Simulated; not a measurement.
The first iterations of a band of F3GeH + H2S (8 atoms, charge 0, multiplicity 1).

Method: RKS B3LYP-D4/def2-SVP.

```yaml
movable_images: 7
climbing_image: yes
spring: 5.0 eV/Å²
optimiser: quadratic models (default)
start_path: through a guess of the saddle point
force_threshold: 0.05 eV/Å
iteration_limit: 60
end_points: relaxed
```

First end point:

```xyz
8
Properties=species:S:1:pos:R:3
Ge -0.601 -1.021 0.201
H 0.553 -1.490 1.062
F -0.239 -0.835 -1.476
F -1.881 -2.177 0.232
F -1.345 0.447 0.721
H 0.687 2.155 0.530
S 1.711 1.471 -0.029
H 1.115 1.450 -1.241
```

Last end point:

```xyz
8
Properties=species:S:1:pos:R:3
Ge -0.680 -0.126 -0.394
H 1.693 -1.171 1.318
F 0.140 -1.615 -0.667
F -1.602 -0.382 1.035
F -1.823 0.070 -1.668
H 1.743 -0.654 1.874
S 0.668 1.599 -0.324
H -0.139 2.279 -1.174
```

| iteration | highest image above the first end (eV) | largest band force component (eV/Å) |
| --- | --- | --- |
| 1 | 23.659 | 74.201 |
| 2 | 10.325 | 31.478 |
| 3 | 4.538 | 19.240 |
| 4 | 2.866 | 8.592 |
| 5 | 2.728 | 3.047 |
| 6 | 2.679 | 1.177 |
| 7 | 2.579 | 3.227 |
| 8 | 2.455 | 1.180 |

Problem. Does the band converge within its limit, and where does its top end?

Solution. It converged. It ended after 26 iterations with the highest image 2.270 eV above the first end. Neighbouring images differ by up to 2.0 eV, so the band resolves the path poorly. A vibrational analysis at the climbing image gives one clearly imaginary mode, 1414i cm⁻¹: a first-order saddle point. The orbitals stay closed-shell, which can raise the energy where a bond breaks towards radicals; this wasn't checked here.

The run took 9.6 min on 2 threads of Arm Neoverse V1, on a shared host, peak memory 0.29 GiB.
